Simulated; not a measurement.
Input (B3LYP-D3(BJ)/def2-TZVP):

Input:
```yaml
crystal:
  periodic: [false, false, false]
  atoms:
    - {symbol: C, position_ang: [-0.42218327, 0.22186545, -0.20287807]}
    - {symbol: S, position_ang: [1.17560309, 0.05628324, -0.02255332]}
    - {symbol: H, position_ang: [-0.78912165, 1.02291021, -0.83684081]}
    - {symbol: H, position_ang: [-1.16892112, -0.40971468, 0.26248041]}
    - {symbol: H, position_ang: [1.19489371, -1.01914179, 0.81291361]}
basis:
  gaussian:
    orbitals: def2-TZVP
hamiltonian:
  xc: b3lyp
  dispersion: d3bj
total_charge: 1
relax: {f_tol: 0.002, max_steps: 150}
```

End of the output:

```
relax step   6: F+E_penalty+E_count = -11913.61314734 eV  Δ(F+E_penalty+E_count) = -4.306e-6 eV  max|allowed force component| = 1.123e-3 eV/Å  Δτ_max = 0.0007 Å  (31 SCF iters, accepted)
integrals: 0.02 GiB planned
583 factors; their error is unknown
mean field: 0.19 GiB planned
mean field evaluation 64: about -11913.4835 eV, gradient 7.8e-2 eV
mean field -11913.49162795 eV, -437.8127420725 hartree, gradient 5.2e-6 eV, S^2 0.000000; 1 other end points of the search recorded, 0 dependent functions left out
the calculation of the forces begins
reference -11913.49182007 eV, -437.8127491328 hartree; 12, 12 occupied and 74, 74 virtual orbitals, 583 factors
Total energy: -11913.61333946 eV, -437.8172148880 hartree
Atom 0 at    -0.426635     0.223362    -0.204434 Å, force    -0.000585    -0.001123     0.000933 eV/Å
Atom 1 at     1.171172     0.058153    -0.023936 Å, force    -0.000356     0.000064    -0.000417 eV/Å
Atom 2 at    -0.778972     1.029760    -0.841843 Å, force    -0.000111     0.001061    -0.000625 eV/Å
Atom 3 at    -1.152053    -0.425275     0.275298 Å, force     0.000558     0.000313    -0.000449 eV/Å
Atom 4 at     1.176757    -1.013797     0.808036 Å, force     0.000494    -0.000315     0.000558 eV/Å
Dipole moment:    -0.311038    -0.128818     0.089786 e Å
```

It need not be the lowest isomer of its formula.
